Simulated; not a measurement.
The gradient vanishes at this geometry of [SeOF]+.

```xyz
3

Se     0.0000     0.0000     0.0696
O      0.0000     0.0000     1.6817
F      0.0000     0.0000    -1.7513
```
Charge +1, spin multiplicity 1.

**Question.** A frequency calculation with PBE/def2-TZVP, restricted as run follows. What does it show?

**Answer.** Saddle of order 2, 344i, 344i cm⁻¹. Harmonic wavenumbers (cm⁻¹): 344i, 344i, 564, 962. The lowest imaginary mode moves mainly O2, F3. Stepping along it and relaxing lowers the energy by 46.2 kcal/mol: the bonds are kept, in a shape that is bent, 107° (that point against this one: F–Se 1.71 against 1.82 Å; sorted bond angles differing by up to 73°), and the point group is then Cs (minimum).
